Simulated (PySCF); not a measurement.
This PySCF input asks for the NMR shieldings of `FC([SiH2]C[SiH2]C=C)(F)F`, C$_{4}$H$_{9}$F$_{3}$Si$_{2}$; the geometry comes from GFN2-xTB.

```python
import basis_set_exchange as bse
import numpy as np
from pyscf import gto, dft
from pyscf.prop import nmr

atoms = """
C    -3.250891   -1.466055   -0.491454
C    -2.590487   -0.318497   -0.463738
Si   -0.739827   -0.123473   -0.765458
C    -0.027275    0.791710    0.772397
Si    1.754847    1.389984    0.646582
C     2.812906   -0.175418    0.178074
F     2.673953   -0.529563   -1.118499
F     4.135742    0.005869    0.370630
F     2.483574   -1.271646    0.895075
H    -2.751674   -2.399119   -0.695623
H    -4.313748   -1.533411   -0.312620
H    -3.154103    0.584432   -0.254927
H    -0.523033    0.721176   -1.948144
H    -0.106350   -1.432037   -0.911644
H    -0.660815    1.650202    0.994661
H    -0.115884    0.122761    1.630744
H     2.017380    2.326385   -0.444525
H     2.346926    1.843025    1.906812
"""
names = dict.fromkeys(["C", "Si", "F", "H"], "pcSseg-1")
basis = {el: gto.basis.parse(bse.get_basis(n, elements=[el], fmt="nwchem")) for el, n in names.items()}
mol = gto.M(atom=atoms, basis=basis, charge=0, verbose=0)
mf = dft.RKS(mol, xc="PBE0")
mf.grids.level = 2
mf.grids.alignment = dft.numint.BLKSIZE   # the property module wants whole blocks of grid points
mf.conv_tol = 1e-9
mf.kernel()

calc = nmr.RKS(mf)   # GIAO
C = mf.mo_coeff
Co = C[:, mf.mo_occ > 0]
resp = mf.gen_response(singlet=True, hermi=2)
def vind(x):   # induced exchange potential for any number of trial vectors
    d = np.einsum("pi,xij,qj->xpq", C, 2 * x.reshape(-1, C.shape[1], Co.shape[1]), Co, optimize=True)
    return np.einsum("xpq,pi,qj->xij", resp(d - d.transpose(0, 2, 1)), C, Co, optimize=True).ravel()
mo1, _ = nmr.rhf.solve_mo1(calc, with_cphf=vind)
sigma = calc.kernel(mo1)
for i, s in enumerate(sigma):   # ppm
    print("%2d %-2s %9.2f" % (i, mol.atom_pure_symbol(i), np.trace(s) / 3))
```

**Question.** Give the expected output.

**Answer.** 
```
 0 C      43.49
 1 C      44.28
 2 Si    390.10
 3 C     196.99
 4 Si    390.16
 5 C      46.65
 6 F     239.56
 7 F     241.33
 8 F     245.08
 9 H      25.42
10 H      25.27
11 H      25.31
12 H      27.11
13 H      27.16
14 H      31.79
15 H      31.37
16 H      27.38
17 H      27.22
```

These numbers come from an equivalent density-fitted implementation of the same equations, which agrees with the script to about 0.01 ppm for H and up to a few tenths of a ppm for heavy atoms, so last digits may differ.

**Question.** Turn these shieldings into chemical shifts. Chemical shifts δ = σref − σ; ¹³C (σref 186.93) and ²⁹Si (σref 349.16) and ¹H (σref 31.72) vs TMS; CFCl3 for ¹⁹F (σref 170.95), all at this level.

**Answer.** Averaging equivalent atoms: C 0: 143.4; C 1: 142.6; C 5: 140.3; C 3: -10.1; Si 2: -40.9; Si 4: -41.0; F 6/7/8: -71.0; H 10: 6.45; H 11: 6.41; H 9: 6.30; H 12/13: 4.58; H 16/17: 4.42; H 14/15: 0.13 ppm. Unscaled 19F shifts against computed CFCl3 carry errors that often reach 10 to 50 ppm.

Size and cost of the density-fitted run: 212 basis functions, 2.7 min wall time (2.3 min CPU) on 1 thread of an Intel Xeon, shared host; peak memory 0.87 GiB.
